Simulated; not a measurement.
Wavefunction ladder for CH₄BClSe (`C[Se]BCl`)

```xyz
8

C     1.364   -0.103    0.126
Se    0.008    0.458   -1.160
B    -1.567    0.120   -0.147
Cl   -3.132    0.456   -0.844
H     2.010    0.744    0.344
H     0.871   -0.444    1.034
H     1.945   -0.912   -0.311
H    -1.499   -0.320    0.958
```

The species carries charge 0 and has multiplicity 1. Correlated methods include outer-core shells of Se, which these sets cover unevenly. Scalar relativity is left out up to krypton. All single points use the PBE0-D4/def2-TZVP geometry. It is one conformer, not always the lowest. Frozen core, restricted reference.

```tsv
basis	HF (Eh)	MP2 corr.	CCSD corr.	(T)	CCSD(T) total
def2-SVP	?	-0.59964	-0.63745	-0.01857	?
def2-TZVPP	?	?	?	-0.03291	?
def2-QZVPP	-2924.38090	-1.08251	–	–	–
```

Question: Fill in the withheld values. (Estimate.)

Answer: the program gave: def2-SVP HF (Eh): -2923.79192; def2-SVP CCSD(T) total: -2924.44794; def2-TZVPP HF (Eh): -2924.31812; def2-TZVPP MP2 corr.: -0.74253; def2-TZVPP CCSD corr.: -0.78121; def2-TZVPP CCSD(T) total: -2925.13224.

Wall-clock times of runs on this molecule (8 atoms): PBE0-D4/def2-SVP single point, 1.1 s; CCSD(T)/def2-SVP single point, 3.3 s; CCSD(T)/def2-TZVPP single point, 75 s; PBE0-D4/def2-TZVP vibrational analysis, 91 s. They ran on 4 threads of Arm Neoverse V1. The hosts were shared, so the times are rough. The program was a development build.
